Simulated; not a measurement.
The numbers below are computed, except where a source is named.
Neutral californium inside a hard spherical wall (all orbitals vanish at R), configuration held at [Rn] 5f10 7s2 and not refilled when levels cross. Level of theory: scalar-relativistic Kohn-Sham, PBE, spin-unpolarised, spherical densities, point nucleus (a radial shooting solver on a logarithmic mesh with Libxc functionals). Eigenvalues in eV, with the zero of energy where the potential of the charges vanishes at infinity; a dash marks a level that is unbound or too diffuse for the functional's potential to be trusted. A positive occupied level is held by the wall or, in an anion where self-interaction has pushed it up, behind a barrier. The pressure on the wall is -dE/dV.

| R (bohr) | E (hartree) | kinetic (hartree) | e(6s) | e(6p) | e(5f) | e(7s) | e(7p, empty) | e(6d, empty) | pressure (GPa) |
|---|---|---|---|---|---|---|---|---|---|
| free | -32945.7468 | 40019.235 | -56.297 | -24.140 | -4.065 | -3.972 | -0.871 | -0.760 | 0 |
| 12 | -32945.7466 | 40019.238 | -56.273 | -24.117 | -4.042 | -3.954 | -0.728 | -0.716 | 0.00416 |
| 10 | -32945.7449 | 40019.255 | -56.174 | -24.018 | -3.944 | -3.870 | -0.432 | -0.590 | 0.0442 |
| 7 | -32945.7113 | 40019.475 | -55.255 | -23.120 | -3.041 | -2.903 | 1.758 | 0.458 | 1.64 |
| 6 | -32945.6524 | 40019.779 | -54.338 | -22.245 | -2.133 | -1.648 | 4.197 | 1.560 | 6.08 |
| 5 | -32945.4832 | 40020.561 | -52.618 | -20.648 | -0.402 | 1.337 | 9.542 | 3.787 | 26.5 |
| 3.5 | -32944.0683 | 40026.839 | -44.896 | -13.365 | 7.902 | 19.767 | 37.996 | 14.932 | 467 |
| 3 | -32942.0760 | 40035.356 | -37.776 | -5.878 | 16.018 | 40.375 | 66.238 | 26.255 | 1600 |
| 2.5 | -32936.6818 | 40056.880 | -23.501 | 10.904 | 32.262 | 86.468 | 124.75 | 50.890 | 6600 |
| 2 | -32919.6735 | 40119.197 | 11.341 | 55.463 | 67.700 | 201.27 | 261.47 | 113.26 | 35100 |
| 1.5 | -32851.2707 | 40352.297 | 132.64 | 210.94 | 162.66 | 542.72 | 647.28 | 309.17 | 285000 |

Cost: 11 timed runs behind this needed 0.18 to 0.23 s of wall time each (median 0.21 s), on one thread (processor not recorded).
